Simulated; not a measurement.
`B[SiH2][SiH2]CF` + `[SiH3][SeH]` → `FC[Se][SiH3]` + `B[SiH2][SiH3]`  (substitution at a C–Si bond)

Gas-phase electronic energies from the program, PBE0-D4/def2-TZVP geometries. CBS: MP2 limit from def2 TZ/QZ plus the TZ coupled-cluster correction, frozen cores. Functionals use def2-TZVPP. For Se outer-core shells are correlated without core-valence functions, which leaves a few kJ/mol of doubt a bond. Scalar relativity is left out up to krypton. Each species was taken in one conformer, which may not be the lowest. Close contacts that the SMILES don't draw, and that count in the energies: F···B 1.84 Å in `B[SiH2][SiH2]CF`.

CCSD(T)/CBS gives +31.7 kJ/mol.

(1) Another level gave +32.7 kJ/mol. Which?
A. ωB97M-V/def2-TZVPP
B. HF/def2-TZVPP
C. PBE0-D4/def2-TZVPP
D. SCS-MP2/def2-TZVPP

Largest T1 diagnostic among the species: 0.014.

Results:

(1) C. PBE0-D4 32.7, SCS-MP2/def2-TZVPP 24.5, ωB97M-V 39.3, HF/def2-TZVPP 4.2 kJ/mol.

In def2-TZVPP, CCSD(T) changes the Hartree–Fock value by +26.3 kJ/mol (the triples alone add +3.7 kJ/mol) and MP2 changes it by +26.0 kJ/mol. The D4 term adds +4.6 kJ/mol with B3LYP and +2.4 kJ/mol with PBE0; it sums over pairs of atoms, weighted by their polarisabilities, and B3LYP, whose exchange is more repulsive, gets the larger term.

B3LYP here is the variant with VWN-RPA as its local correlation; programs differ in this.

CCSD(T)/CBS has its own doubt, a few kJ/mol and more with outer-core shells, so smaller differences from it don't rank the levels.

Wall times of runs on species here (6 to 13 atoms): PBE0-D4/def2-TZVPP single point (4 runs), 1.4 to 3.6 s each on 2 to 4 threads; PBE0-D4/def2-TZVP vibrational analysis (2 runs), 33 s to 2 min each on 2 threads. They ran on various AMD EPYC and Arm Neoverse processors (where recorded). Some hosts were shared with other jobs. The program was a development build.
